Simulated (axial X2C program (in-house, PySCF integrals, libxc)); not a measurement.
**Ω levels of SPaS from open-shell CI on f(δφ)0 s1 f(π)0**

Calculated with an axial X2C code built on PySCF integrals: two-component X2C with atomic mean-field Coulomb and Gaunt terms, basis S dyall-v3z, Pa dyall-v3z (cores contracted in-house). Orbitals come from Hartree–Fock averaged over the configuration Pa f(δφ)0 s1 f(π)0; CI then distributes these electrons over the f(δφ), s, f(π) shells of Pa.

S–Pa–S held linear, both bonds 2.336 Å (near the minimum of the configuration average).

Active spinors (ω > 0):

| shell | ω | ε (eV) | character |
| --- | --- | --- | --- |
| f(δφ) | 3/2 | 2.76 | 97% Pa f |
| f(δφ) | 5/2 | 2.84 | 100% Pa f |
| f(δφ) | 5/2 | 3.25 | 99% Pa f |
| f(δφ) | 7/2 | 3.28 | 100% Pa f |
| s | 1/2 | -3.75 | 58% Pa s, 33% Pa d, 6% S p |
| f(π) | 1/2 | 2.49 | 65% Pa f, 17% Pa p, 12% S p |
| f(π) | 3/2 | 2.67 | 73% Pa f, 19% Pa p |

Lowest levels of this model:

```csv
Ω,energy (cm⁻¹),g∥,configuration
1/2,0,2.00,100% s1
5/2,14522,4.21,100% f(δφ)1
3/2,15638,2.22,100% f(δφ)1
7/2,18262,8.00,100% f(δφ)1
5/2,19152,5.79,100% f(δφ)1
3/2,21530,3.78,100% f(π)1
1/2,21913,0.86,100% f(π)1
```

g∥ is the magnitude of 2⟨Lz + ge Sz⟩ for the +Ω component.

(1) From Ω and g∥ of the lowest level, whose 2⟨Lz + ge Sz⟩ is positive, find ⟨Sz⟩ and ⟨Lz⟩ (ge = 2.0023).

Occupations of the active spinors in the lowest level by ω, shell by shell in order of energy: -7/2: 0.00; -5/2: 0.00 0.00; -3/2: 0.00 0.00; -1/2: 0.00 0.00; 1/2: 1.00 0.00; 3/2: 0.00 0.00; 5/2: 0.00 0.00; 7/2: 0.00. The leading determinant has weight 1.00 among 2.

This point took 12 s on 1 thread of Intel(R) Xeon(R) Platinum 8375C CPU @ 2.90GHz (Ice Lake), on a shared host.

There is no dynamic correlation: spin–orbit spacings and, for f shells, spacings inside one term are the most reliable numbers, splittings between terms come out too wide, and energies between configurations are not reliable, so the lowest level need not be the ground state of the molecule. At most 6 roots were kept for each Ω > 0 (twice that for Ω = 0) within 3.5 eV of the lowest, so higher up levels can be missing between those listed; levels with Ω > 0 are doubly degenerate and listed once, Ω = 0 levels singly. States that fill the shells left empty in the average are placed too high. The molecule was held linear; bending was not examined.

Results:

(1) Ω = ⟨Lz⟩ + ⟨Sz⟩ = 1/2 and ⟨Lz⟩ + ge⟨Sz⟩ = 1.000, so ⟨Sz⟩ = 0.50 and ⟨Lz⟩ = 0.00.
